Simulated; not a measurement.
Born–Oppenheimer molecular dynamics of CH$_{6}$GaNSSi (11 atoms, charge 0, multiplicity 1). It starts at the highest image of a converged band, a first-order saddle point between two minima.

These are results of an electronic-structure code, RKS LDA/def2-SVP, not measurements.

* ensemble: NVE (velocity Verlet)
* time step: 0.5 fs
* steps asked: 200
* starting velocities drawn for: 100 K
* seed: 7839

Frames 5 fs apart, positions in Å, forces in eV/Å.

Velocities at 10.0 fs (Å/ps):

```
Ga 0.14 -0.35 -0.59
N -0.66 4.37 1.16
C -0.23 -1.38 -1.05
S -1.71 0.21 1.40
Si 1.24 -3.62 -1.51
H -4.18 -4.23 -1.25
H 3.99 2.81 1.56
H 7.37 -7.15 0.79
H 4.63 -1.01 5.61
H 2.21 62.10 21.95
H 7.80 21.45 6.21
```

```xyz
11
Properties=species:S:1:pos:R:3:forces:R:3 time_fs=10.0 energy_less_start_eV=-0.203 T=274
Ga -0.479 0.242 1.987 -0.06 0.04 0.10
N -0.165 0.121 0.202 0.14 0.80 0.55
C 0.064 -1.065 -0.549 -0.42 -0.74 -0.22
S 0.949 -0.580 -2.080 -0.41 0.35 -0.12
Si 0.316 1.432 -0.884 -0.17 -1.39 -0.72
H -0.629 1.707 2.501 0.01 0.11 -0.05
H -0.600 -1.047 2.855 0.01 -0.07 -0.07
H -0.915 -1.544 -0.822 0.21 -0.10 -0.13
H 0.671 -1.827 -0.024 0.07 -0.19 0.23
H 1.754 1.089 -1.221 0.32 0.87 0.27
H -0.883 2.001 -1.637 0.27 0.31 0.15
11
Properties=species:S:1:pos:R:3:forces:R:3 time_fs=15.0 energy_less_start_eV=-0.988 T=949
Ga -0.479 0.241 1.985 -0.17 0.14 0.43
N -0.167 0.147 0.210 0.05 -0.25 -0.16
C 0.062 -1.078 -0.553 0.28 -0.33 0.50
S 0.939 -0.576 -2.074 -0.60 1.01 0.23
Si 0.322 1.406 -0.896 0.79 -2.47 -1.79
H -0.649 1.705 2.493 0.02 0.13 0.00
H -0.578 -1.045 2.855 0.02 -0.10 -0.06
H -0.882 -1.593 -0.828 -0.27 0.00 0.07
H 0.684 -1.828 0.013 -0.18 0.23 -0.11
H 1.814 1.528 -1.070 -0.23 1.26 0.57
H -0.805 2.151 -1.580 0.30 0.40 0.32
11
Properties=species:S:1:pos:R:3:forces:R:3 time_fs=20.0 energy_less_start_eV=-1.656 T=1522
Ga -0.479 0.240 1.984 -0.25 0.44 0.77
N -0.169 0.169 0.217 -0.05 -1.31 -0.66
C 0.062 -1.097 -0.549 -0.50 0.70 0.56
S 0.924 -0.566 -2.065 -0.49 1.50 0.40
Si 0.335 1.362 -0.923 2.66 -0.05 -1.58
H -0.663 1.726 2.483 0.05 -0.17 -0.01
H -0.552 -1.064 2.839 0.01 -0.02 -0.10
H -0.888 -1.634 -0.818 0.11 0.31 0.17
H 0.675 -1.800 0.041 0.28 -0.24 0.10
H 1.789 2.204 -0.801 -1.78 -0.87 0.21
H -0.663 2.378 -1.454 -0.05 -0.28 0.15
11
Properties=species:S:1:pos:R:3:forces:R:3 time_fs=25.0 energy_less_start_eV=-1.136 T=1076
Ga -0.480 0.240 1.985 -0.17 0.37 0.54
N -0.171 0.169 0.212 0.03 -1.40 -0.59
C 0.057 -1.105 -0.532 0.35 0.84 1.12
S 0.906 -0.545 -2.054 -0.17 1.07 0.05
Si 0.368 1.318 -0.962 1.22 2.73 0.30
H -0.666 1.715 2.473 0.02 -0.06 0.09
H -0.524 -1.090 2.800 -0.01 -0.02 -0.07
H -0.890 -1.620 -0.778 -0.20 -0.08 -0.12
H 0.704 -1.802 0.071 -0.16 0.13 -0.36
H 1.407 2.694 -0.484 -0.36 -2.38 -0.37
H -0.534 2.532 -1.304 -0.55 -1.20 -0.59
11
Properties=species:S:1:pos:R:3:forces:R:3 time_fs=30.0 energy_less_start_eV=-0.948 T=915
Ga -0.481 0.241 1.988 0.00 0.08 -0.07
N -0.172 0.148 0.199 0.15 -0.24 0.21
C 0.054 -1.096 -0.496 -0.43 0.39 -0.17
S 0.887 -0.516 -2.043 0.29 0.18 -0.50
Si 0.412 1.294 -0.998 -0.81 2.26 2.12
H -0.665 1.692 2.483 -0.01 0.18 0.18
H -0.499 -1.121 2.744 -0.05 -0.04 0.01
H -0.912 -1.610 -0.758 0.35 -0.02 -0.12
H 0.717 -1.796 0.042 0.14 -0.27 0.10
H 0.942 2.656 -0.242 1.38 -1.67 -0.28
H -0.538 2.427 -1.300 -1.00 -0.84 -1.49
11
Properties=species:S:1:pos:R:3:forces:R:3 time_fs=35.0 energy_less_start_eV=-1.197 T=1128
Ga -0.482 0.243 1.991 0.05 0.08 -0.32
N -0.171 0.122 0.189 0.00 1.14 1.18
C 0.047 -1.082 -0.463 0.55 -1.25 -1.07
S 0.870 -0.485 -2.035 0.82 -0.80 -0.89
Si 0.448 1.288 -1.018 -3.51 -0.05 0.98
H -0.665 1.700 2.530 0.03 -0.10 0.04
H -0.485 -1.159 2.691 -0.06 0.08 0.07
H -0.879 -1.615 -0.770 -0.10 -0.24 -0.19
H 0.741 -1.827 0.020 -0.25 0.22 0.07
H 0.781 2.281 -0.044 1.84 1.37 0.64
H -0.733 2.116 -1.611 0.64 -0.45 -0.52
11
Properties=species:S:1:pos:R:3:forces:R:3 time_fs=40.0 energy_less_start_eV=-0.803 T=790
Ga -0.484 0.245 1.993 0.02 0.00 -0.16
N -0.171 0.115 0.198 -0.23 1.30 0.92
C 0.047 -1.089 -0.451 0.18 -1.20 -1.75
S 0.859 -0.461 -2.034 1.26 -1.85 -0.95
Si 0.457 1.286 -1.027 -3.18 0.62 1.84
H -0.659 1.688 2.588 0.05 -0.18 -0.05
H -0.486 -1.179 2.653 -0.07 0.11 0.11
H -0.850 -1.663 -0.817 0.04 0.11 0.11
H 0.726 -1.827 0.026 0.10 -0.05 0.32
H 1.012 2.110 0.205 0.30 0.49 -1.58
H -0.799 1.720 -2.033 1.54 0.64 1.17
11
Properties=species:S:1:pos:R:3:forces:R:3 time_fs=45.0 energy_less_start_eV=-0.654 T=662
Ga -0.485 0.247 1.995 -0.04 -0.24 0.16
N -0.173 0.128 0.221 -0.18 0.23 -0.68
C 0.053 -1.119 -0.471 0.60 0.26 -0.47
S 0.857 -0.451 -2.039 1.31 -2.56 -0.63
Si 0.440 1.287 -1.022 -0.82 0.22 2.42
H -0.643 1.643 2.640 0.00 0.16 0.04
H -0.503 -1.176 2.641 -0.05 0.00 0.14
H -0.824 -1.694 -0.846 -0.21 0.08 0.16
H 0.717 -1.827 0.092 -0.10 0.09 -0.11
H 1.331 2.081 0.138 -0.71 0.06 -1.87
H -0.539 1.472 -2.214 0.19 1.69 0.84
11
Properties=species:S:1:pos:R:3:forces:R:3 time_fs=50.0 energy_less_start_eV=-1.202 T=1132
Ga -0.486 0.249 1.997 -0.13 -0.23 0.61
N -0.179 0.146 0.234 -0.09 -0.39 -1.46
C 0.069 -1.144 -0.501 0.08 1.32 0.34
S 0.865 -0.459 -2.049 0.86 -2.26 -0.10
Si 0.415 1.290 -0.996 0.61 -1.11 1.26
H -0.625 1.627 2.697 0.00 0.12 -0.06
H -0.532 -1.169 2.659 -0.02 0.01 0.07
H -0.838 -1.702 -0.835 -0.02 0.15 0.18
H 0.695 -1.813 0.139 0.06 -0.03 -0.29
H 1.509 2.082 -0.339 -0.18 0.52 -0.16
H -0.245 1.618 -2.233 -1.16 1.91 -0.39
11
Properties=species:S:1:pos:R:3:forces:R:3 time_fs=55.0 energy_less_start_eV=-1.280 T=1200
Ga -0.488 0.249 2.001 -0.15 -0.07 0.72
N -0.187 0.158 0.223 0.01 -0.63 -0.59
C 0.087 -1.143 -0.525 -0.56 1.54 0.54
S 0.879 -0.483 -2.060 0.14 -0.95 0.19
Si 0.394 1.286 -0.962 0.96 0.88 -3.16
H -0.608 1.635 2.737 0.02 -0.11 -0.25
H -0.566 -1.158 2.693 -0.01 0.06 -0.04
H -0.859 -1.678 -0.786 0.09 0.11 0.02
H 0.691 -1.809 0.127 0.30 -0.08 -0.18
H 1.633 2.183 -0.872 -0.25 -0.23 1.08
H -0.175 2.150 -2.241 -0.55 -0.53 1.67
11
Properties=species:S:1:pos:R:3:forces:R:3 time_fs=60.0 energy_less_start_eV=-0.889 T=864
Ga -0.490 0.249 2.007 -0.06 -0.18 0.16
N -0.194 0.159 0.203 0.11 -0.48 0.49
C 0.095 -1.114 -0.538 -0.33 0.66 0.85
S 0.894 -0.515 -2.070 -0.28 0.08 0.15
Si 0.382 1.289 -0.953 1.85 2.65 -3.85
H -0.586 1.627 2.724 0.00 0.12 -0.16
H -0.601 -1.137 2.720 0.00 -0.05 -0.05
H -0.867 -1.633 -0.733 -0.03 -0.13 -0.18
H 0.742 -1.811 0.064 -0.06 0.29 -0.27
H 1.702 2.233 -1.156 -0.58 -1.12 1.43
H -0.254 2.587 -1.908 -0.61 -1.86 1.43
11
Properties=species:S:1:pos:R:3:forces:R:3 time_fs=65.0 energy_less_start_eV=-1.649 T=1516
Ga -0.493 0.249 2.014 0.00 -0.19 -0.40
N -0.199 0.153 0.190 0.50 0.38 0.62
C 0.094 -1.071 -0.537 -0.75 -0.35 0.13
S 0.907 -0.546 -2.079 -0.63 0.85 -0.02
Si 0.383 1.312 -0.974 0.09 0.58 -1.26
H -0.565 1.646 2.673 -0.02 0.22 -0.04
H -0.636 -1.125 2.735 0.00 -0.08 -0.01
H -0.871 -1.611 -0.718 0.25 -0.10 -0.14
H 0.796 -1.767 -0.043 0.10 -0.16 0.35
H 1.660 2.056 -1.123 0.72 0.05 0.63
H -0.468 2.618 -1.252 -0.26 -1.20 0.14
```

Of the whole run (100 fs, mean temperature of the second half 1008 K): The conserved energy stayed within 0.26 meV per atom of its start (net change -0.16 meV per atom), so the integration is sound. The system heated up, since it started high on the potential surface and ran downhill. A run of 0.1 ps of so small a system gives no equilibrium averages. The orbitals stay closed-shell, which can raise the energy where a bond breaks towards radicals; this wasn't checked here.

Time of the run: 5.1 min on 2 threads of Arm Neoverse V2, on a shared host, peak memory 0.18 GiB.
